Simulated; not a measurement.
Reactions of F₂H₄O₂Si₂ (`O[SiH2][Si](O)(F)F`).

Calculated with an electronic-structure code (gas phase, PBE0-D4/def2-TZVP geometries, no zero-point term in ΔE). CBS: MP2 limit from def2 TZ/QZ plus the TZ coupled-cluster correction, frozen cores. This one scheme is used for every species. Functionals use def2-TZVPP. One conformer a species, not always the lowest.

```csv
reaction,PBE-D4 (kcal/mol),MP2/CBS(def2) (kcal/mol),ωB97X-V (kcal/mol),CCSD(T)/CBS(def2) (kcal/mol)
`O[SiH2][Si](O)(F)F` + `C=C(F)[SiH3]` → `O[Si](F)(F)[SiH3]` + `C=C(F)[SiH2]O`,-3.3,-3.6,-3.6,-3.7
`O[SiH2][Si](O)(F)F` → `O[SiH2]O[SiH](F)F`,-28.4,-37.8,-34.2,-36.1
`O[SiH2][Si](O)(F)F` → `F[Si]F` + `O[SiH2]O`,32.7,33.2,33.9,31.7
`O[SiH2][Si](O)(F)F` → `O[SiH](F)F` + `O[SiH]`,41.4,41.1,42.0,38.7
`O[SiH2][Si](O)(F)F` → `O[SiH](O)[SiH](F)F`,4.7,4.4,4.6,4.6
`O[SiH2][Si](O)(F)F` + CH₃OH → `CO[Si](O)(F)F` + `O[SiH3]`,-25.0,-33.5,-30.8,-32.2
`O[SiH2][Si](O)(F)F` + H₂O → `O[Si](O)(F)F` + `O[SiH3]`,-24.7,-32.2,-30.3,-31.0
`O[SiH2][Si](O)(F)F` + `CO[SiH2]N` → `CO[SiH2]N[SiH2]O` + `O[SiH](F)F`,-17.4,-25.1,-21.5,-23.2
`O[SiH2][Si](O)(F)F` + `B[SiH2]F` → `O[SiH2][SiH2]F` + `B[Si](O)(F)F`,1.2,-0.2,0.0,-0.1
`O[SiH2][Si](O)(F)F` + H₂ → `O[Si](F)(F)[SiH3]` + H₂O,12.2,14.4,13.2,12.8
```

Largest T1 diagnostic: 0.016, for `O[SiH]`.

Wall times of runs on species here: PBE0-D4/def2-TZVP vibrational analysis (14 runs), 0.15 s to 2.1 min each. They ran on 2 to 4 threads of various AMD EPYC, Arm Neoverse and Intel Xeon processors (where recorded), plus one NVIDIA H100 GPU for one of the runs. Some shared hosts and GPUs; development build.
